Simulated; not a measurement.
`C1C[AsH]N1`, relaxed with RKS PBE-D4/def2-SVP from a rough embedded geometry. The force threshold is 0.03 eV/Å; the program also tests the step.

Charge 0, multiplicity 1.

Start:

```xyz
10

C    -0.330    0.760   -0.229
C     0.422   -0.383   -0.796
As    0.654   -1.139    0.972
N    -0.288    0.382    1.238
H     0.072    1.759   -0.422
H    -1.458    0.711   -0.571
H    -0.147   -1.066   -1.460
H     1.400   -0.071   -1.213
H    -0.622   -2.059    0.821
H     0.296    1.105    1.660
```

```json
{"step": "1", "energy (eV)": "-64477.7505", "largest force (eV/Å)": "2.548", "largest move (Å)": "0.000"}
{"step": "2", "energy (eV)": "-64478.1233", "largest force (eV/Å)": "1.377", "largest move (Å)": "0.147"}
{"step": "3", "energy (eV)": "-64478.1904", "largest force (eV/Å)": "0.442", "largest move (Å)": "0.057"}
{"step": "4", "energy (eV)": "-64478.1982", "largest force (eV/Å)": "0.200", "largest move (Å)": "0.019"}
{"step": "5", "energy (eV)": "-64478.1996", "largest force (eV/Å)": "0.024", "largest move (Å)": "0.011"}
```

End:

```xyz
10

C    -0.373    0.754   -0.208
C     0.436   -0.403   -0.844
As    0.642   -1.210    0.995
N    -0.289    0.454    1.245
H     0.016    1.763   -0.471
H    -1.436    0.732   -0.541
H    -0.089   -1.020   -1.597
H     1.425   -0.104   -1.245
H    -0.637   -2.088    0.914
H     0.304    1.121    1.753
```

Run time 5 s (4 threads of a server CPU on a shared host); peak host memory 0.18 GiB.

Hardware for the timed runs behind this: 4 threads of Arm Neoverse V1 (where recorded). Some machines were shared with other jobs. The program was a development build.
